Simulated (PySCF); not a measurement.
The same groups moved round the core (pyridine hydroxy+boryl). Isolated molecules, 0 K electronic values unless said otherwise. One relaxed conformer stands for each flexible species; it need not be the lowest. Strings in code marks are SMILES.

All values below come from PBE-D3(BJ)/def2-TZVP // B3LYP-D3(BJ)/def2-SVP (PySCF). Excitations are Tamm–Dancoff values on a coarser integration grid. The basis has no diffuse functions, so Rydberg states are missing or too high.

| species | T1 excitation (TDA) (eV) | S1 excitation (TDA) (eV) |
|---|---|---|
| `Bc1cc(O)ccn1` | 2.48 | 2.77 |
| `Bc1ccc(O)cn1` | 2.74 | ___ |
| `Bc1cccc(O)n1` | 2.67 | ___ |
| `Bc1cccnc1O` | 2.90 | 3.48 |
| `Bc1cnccc1O` | 2.92 | 3.01 |
| `Bc1ncccc1O` | ___ | 2.82 |

Fill in the missing entries.


- `Bc1ccc(O)cn1`, S1 excitation (TDA) (eV): 3.10
- `Bc1cccc(O)n1`, S1 excitation (TDA) (eV): 3.15
- `Bc1ncccc1O`, T1 excitation (TDA) (eV): 2.46
